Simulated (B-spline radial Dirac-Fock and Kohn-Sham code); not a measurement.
**Scattering functions of Fr⁴¹⁺**

System: the Fr⁴¹⁺ ion, [Kr] 4d10.

Input file task.json (cfg lists n, l and occupation; rrms is the nuclear radius in fm):

```json
{"items": [{
  "Z": 87,
  "q": 41,
  "cfg": [[1, 0, 2], [2, 0, 2], [2, 1, 6], [3, 0, 2], [3, 1, 6], [3, 2, 10], [4, 0, 2], [4, 1, 6], [4, 2, 10]],
  "A": 223,
  "rrms": 5.6951,
  "do": ["scatter"],
  "s": [0.0, 0.05, 0.1, 0.15, 0.2, 0.25, 0.3, 0.35, 0.4, 0.45, 0.5, 0.6, 0.7, 0.8, 0.9, 1.0, 1.1, 1.2, 1.4, 1.6, 1.8, 2.0, 2.5, 3.0, 3.5, 4.0, 5.0, 6.0],
  "pz": [0, 0.1, 0.14, 0.21, 0.3, 0.43, 0.62, 0.9, 1.3, 1.9, 2.7, 3.9, 5.6, 8.1, 12.0, 17.0, 24.0, 35.0, 51.0, 73.0, 110.0],
  "hv_scatter": [5000, 8047.8, 20000, 30000, 50000, 100000, 500000, 1000000]
}]}
```

Launch: `python xray_run.py task.json out`

Calculated with a radial B-spline solver, using configuration-average Dirac-Fock orbitals. f₀ is the Fourier transform of the spherical electron density, S the Waller-Hartree incoherent function, and s = sin θ/λ. The electron scattering factor follows from the Mott-Bethe formula f_e = 0.023934 Å⁻¹·(Z − f₀)/s².

```
s (Å⁻¹)      f₀       S  f_e (Å)
      0  46.000   0.000        –
   0.05  45.946   0.044  393.037
    0.1  45.784   0.176   98.648
   0.15  45.515   0.392   44.129
    0.2  45.144   0.690   25.045
   0.25  44.673   1.064   16.209
    0.3  44.108   1.507   11.406
   0.35  43.456   2.013    8.508
    0.4  42.722   2.573    6.623
   0.45  41.914   3.179    5.329
    0.5  41.041   3.823    4.400
    0.6  39.133   5.194    3.182
    0.7  37.067   6.628    2.439
    0.8  34.913   8.077    1.948
    0.9  32.739   9.510    1.603
      1  30.602  10.907    1.350
    1.1  28.551  12.257    1.156
    1.2  26.624  13.559    1.004
    1.4  23.234  16.026    0.779
    1.6  20.513  18.329    0.622
    1.8  18.411  20.465    0.507
      2  16.801  22.421    0.420
    2.5  13.999  26.446    0.280
      3  11.784  29.402    0.200
    3.5   9.733  31.670    0.151
      4   7.987  33.517    0.118
      5   5.772  36.396    0.078
      6   4.753  38.529    0.055
```

f₀ starts at the number of electrons, 46, and has fallen to half at s ≈ 1.42 Å⁻¹. The sum of ⟨r²⟩ over the electrons is 2.948 bohr². For an ion f_e diverges as s goes to zero, because of the net charge.
